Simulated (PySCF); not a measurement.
H3BN, charge +1, singlet, geometry from GFN2-xTB (a state made from the parent by changing its charge); PySCF with TPSS/6-31G.

A correct input:

Input for PySCF:
```python
from pyscf import gto, scf, dft

mol = gto.Mole()
mol.atom = '''
    B     0.772743   -0.103468   -0.020564
    N    -0.509250    0.068187    0.013552
    H     1.912240   -0.256043   -0.050889
    H    -0.993148    0.956357    0.188094
    H    -1.218056   -0.660283   -0.129249
'''
mol.basis = '6-31g'
mol.charge = 1
mol.spin = 0
mol.verbose = 4
mol.build()

mf = dft.RKS(mol)
mf.xc = 'tpss'
mf.kernel()
```

It converges to -81.10120 Eh.

Edit:
```diff
 mol.spin = 0
+mol.max_memory = 4
 mol.build()
```

### Question
What does the program do after this edit?

### Answer
max_memory was typed in GB, but PySCF reads MB. The program accepts it and gives the same energy as the correct input, -81.10120 Eh, so here the slip does no harm.

Edit:
```diff
 mf.xc = 'tpss'
+mf.max_cycle = 2
 mf.kernel()
```

### Question
Predict the outcome of the edited job.

### Answer
max_cycle is too small for the SCF. The run doesn't converge: `SCF not converged.`.

Edit:
```diff
 mol.atom = '''
-    B     0.772743   -0.103468   -0.020564
-    N    -0.509250    0.068187    0.013552
-    H     1.912240   -0.256043   -0.050889
-    H    -0.993148    0.956357    0.188094
-    H    -1.218056   -0.660283   -0.129249
+B     0.77274276   -0.10346792   -0.02056423
+N    -0.50925005    0.06818704    0.01355216
+H     1.91224049   -0.25604321   -0.05088855
+H    -0.99314779    0.95635686    0.18809375
+Hh    -1.21805614   -0.66028335   -0.12924918
 '''
```

### Question
What happens when this is run?

### Answer
The element symbol of atom 5 was typed as Hh. The program stops before any SCF cycle: `RuntimeError: Unsupported atom symbol HH`.

Edit:
```diff
 mol.atom = '''
-    B     0.772743   -0.103468   -0.020564
-    N    -0.509250    0.068187    0.013552
-    H     1.912240   -0.256043   -0.050889
-    H    -0.993148    0.956357    0.188094
-    H    -1.218056   -0.660283   -0.129249
+B     0.77274276   -0.10346792   -0.02056423
+N    -0.50925005    0.06818704    0.01355216
+H     1.28551674   -0.17212680   -0.03421017
+H    -0.99314779    0.95635686    0.18809375
+H    -1.21805614   -0.66028335   -0.12924918
 '''
```

### Question
Predict the outcome of the edited job.

### Answer
Atom 3 was placed far too close to atom 1. The run ends without an error, but with the wrong result: -80.22100 Eh against -81.10120 Eh for the correct input (552.3 kcal/mol). Signs: nuclear repulsion 31.98 Eh in place of 28.56 Eh.
